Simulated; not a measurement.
All-electron atom: a nucleus of charge 88.5 with 88 electrons in [Rn] 7s2. Calculated with a radial shooting solver on a logarithmic mesh with Libxc functionals: Dirac Kohn-Sham, LDA (Slater exchange, Perdew-Wang correlation), spin-unpolarised, spherical densities, finite nucleus; Fermi nuclear charge, rms radius 5.7211 fm.

Unscreened Slater integrals over Kohn-Sham orbitals (eV). Large and small components are both included.

| integral | value |
|---|---|
| F0(7s1/2,7s1/2) | 5.7790 |
| F0(7s1/2,6p3/2) | 7.0260 |
| G1(7s1/2,6p3/2) | 0.83953 |
| F0(7s1/2,6p1/2) | 7.1356 |
| G1(7s1/2,6p1/2) | 0.52099 |
| F0(7s1/2,6s1/2) | 7.2299 |
| G0(7s1/2,6s1/2) | 0.30179 |
| F0(6p3/2,6p3/2) | 11.676 |
| F2(6p3/2,6p3/2) | 6.3587 |
| F0(6p3/2,6p1/2) | 12.356 |
| G2(6p3/2,6p1/2) | 6.4190 |
| F0(6p3/2,6s1/2) | 12.940 |
| G1(6p3/2,6s1/2) | 7.6685 |
| F0(6p1/2,6p1/2) | 13.225 |
| F0(6p1/2,6s1/2) | 13.995 |
| G1(6p1/2,6s1/2) | 9.5355 |
| F0(6s1/2,6s1/2) | 14.959 |

Timing: the calculation behind this took 0.22 s of wall time on one thread (processor not recorded).
